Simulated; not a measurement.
Values are calculated unless marked as measured or tabulated.
Exchange energies: the exact (Fock) value of the Kohn-Sham orbitals and density-functional approximations, as 100 (|E| - |E exact|)/|E exact|, negative where the magnitude is too small. Species: Se+ [Ar] 3d10 4s2 4p3; Ge3+ [Ar] 3d10 4s1; S+ [Ne] 3s2 3p3; Ne3+ [He] 2s2 2p3; Pb2+ [Hg]. Code: a radial shooting solver on a logarithmic mesh with Libxc functionals. Model: non-relativistic Kohn-Sham, exchange-only B88, spin-polarised, spherical densities, point nucleus. Every spin shell is full or empty, so the densities are truly spherical. Functionals are evaluated on that one density, not self-consistently.

| functional | Se+ | Ge3+ | S+ | Ne3+ | Pb2+ |
|---|---|---|---|---|---|
| exact (hartree) | -85.1851 | -76.5858 | -24.7478 | -10.4800 | -358.600 |
| LDA | -5.59 | -5.71 | -7.96 | -10.15 | -3.76 |
| PBE | -0.33 | -0.28 | -0.54 | -0.89 | -0.34 |
| RPBE | -0.06 | +0.02 | +0.03 | +0.10 | -0.23 |
| PW91 | +0.10 | +0.16 | -0.12 | -0.51 | +0.04 |
| PW86 | +0.16 | +0.25 | +0.51 | +0.42 | -0.40 |
| OPTX | +0.91 | +0.94 | +0.05 | -0.08 | +1.92 |
| AM05 | -5.11 | -5.18 | -6.96 | -8.39 | -3.57 |
| SOGGA | -2.51 | -2.52 | -3.53 | -4.47 | -1.79 |
| B86b | +0.16 | +0.22 | +0.09 | -0.16 | 0.00 |
| G96 | +0.40 | +0.46 | +0.08 | -0.11 | +0.46 |
| EV93 | +0.14 | +0.30 | +1.24 | +2.48 | -0.52 |

Time and hardware: 5 timed runs behind this took 0.14 to 0.4 s of wall time each (median 0.24 s), on one thread (processor not recorded).
